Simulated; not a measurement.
Consider the ligand exchange at a B–C bond: `CC(C)B(F)F` + `C=N` → `C=NB(F)F` + `CCC`.

Gas-phase electronic energies from the program, PBE0-D4/def2-TZVP geometries. CCSD(T)/CBS is the MP2 limit (def2-TZVPP, def2-QZVPP) plus CCSD(T) − MP2 in def2-TZVPP, frozen cores. This one scheme is used for every species. Functionals use def2-TZVPP. One conformer a species, not always the lowest.

`CC(C)B(F)F`:

Cartesian coordinates in Å:
```
C 1.309 0.556 -0.103
C -0.195 0.293 -0.099
C -0.669 -0.319 1.218
B -0.678 -0.511 -1.351
F -1.790 -1.228 -1.342
F -0.023 -0.486 -2.501
H 1.870 -0.376 0.015
H 1.591 1.213 0.724
H 1.638 1.023 -1.033
H -0.701 1.267 -0.210
H -0.412 0.329 2.061
H -0.192 -1.287 1.394
H -1.749 -0.476 1.228
```

`C=N`:

Cartesian coordinates in Å:
```
C -0.373 0.053 -0.101
N 0.849 0.360 -0.130
H -0.795 -0.789 0.460
H -1.082 0.657 -0.671
H 1.401 -0.280 0.442
```

`C=NB(F)F`:

Cartesian coordinates in Å:
```
C 0.748 1.026 0.126
N -0.287 0.364 -0.079
B -0.775 -0.949 -0.135
F -0.817 -1.612 -1.282
F -1.315 -1.521 0.931
H 1.719 0.572 0.363
H 0.727 2.119 0.077
```

`CCC`:

Cartesian coordinates in Å:
```
C 0.298 1.247 -0.085
C -0.225 -0.097 -0.564
C -0.131 -1.176 0.502
H 1.348 1.177 0.212
H -0.265 1.601 0.784
H 0.222 2.011 -0.863
H -1.267 0.010 -0.885
H 0.334 -0.410 -1.452
H -0.510 -2.134 0.140
H -0.708 -0.902 1.390
H 0.905 -1.326 0.819
```

```csv
level,ΔE (kJ/mol),difference from CCSD(T)/CBS
PBE-D4,-65.9,-8.1
r2SCAN-D4,-66.8,-9.0
PBE0-D4,-64.7,-6.9
r2SCANh-D4,-66.4,-8.6
BHLYP-D4,-69.2,-11.4
CAM-B3LYP-D4,-68.6,-10.8
PBE,-68.4,-10.6
revPBE,-69.3,-11.5
HF/def2-SVP,-77.4,-19.6
HF/CBS(def2),-72.9,-15.1
CCSD(T)/CBS,-57.8,0
```

(1) What do rigid-rotor, harmonic-oscillator terms from PBE0-D4/def2-TZVP frequencies (298.15 K, 1 bar) make of the CCSD(T)/CBS value? (Best estimate.)

Largest T1 diagnostic among the species: 0.013.

## Answers

(1) The program gave: ΔZPE = +1.9 kJ/mol, ΔH = -57.3 kJ/mol, ΔS = -11 J/(mol·K), ΔG = -54.0 kJ/mol. Modes under 50 cm⁻¹ make the entropy rough.

The D4 term adds +3.9 kJ/mol with B3LYP and +2.3 kJ/mol with PBE0; it sums over pairs of atoms, weighted by their polarisabilities, and B3LYP, whose exchange is more repulsive, gets the larger term. From BLYP to BHLYP (50 % exact exchange), in def2-TZVPP and without D4, ΔE moves by +3.3 kJ/mol. At CCSD(T), def2-SVP lies −7.7 kJ/mol from the extrapolated value and def2-TZVPP +0.4 kJ/mol.

B3LYP here is the variant with VWN-RPA as its local correlation; programs differ in this.

CCSD(T)/CBS has its own doubt, a few kJ/mol and more with outer-core shells, so smaller differences from it don't rank the levels.

Wall times of runs on species here (5 to 13 atoms): PBE-D4/def2-TZVPP single point (4 runs), 1.2 to 2.6 s each; BHLYP-D4/def2-TZVPP single point (4 runs), 1.1 to 2.7 s each; B3LYP-D4/def2-TZVPP single point (4 runs), 0.95 to 4.3 s each; r2SCANh-D4/def2-TZVPP single point (4 runs), 2 to 4.5 s each; MP2/def2-QZVPP single point (3 runs), 14 to 25 s each; PBE0-D4/def2-TZVP vibrational analysis (4 runs), 11 s to 2.8 min each. They ran on 2 to 4 threads of Arm Neoverse V2 (where recorded). Some hosts were shared, so the times are rough. The program was a development build.
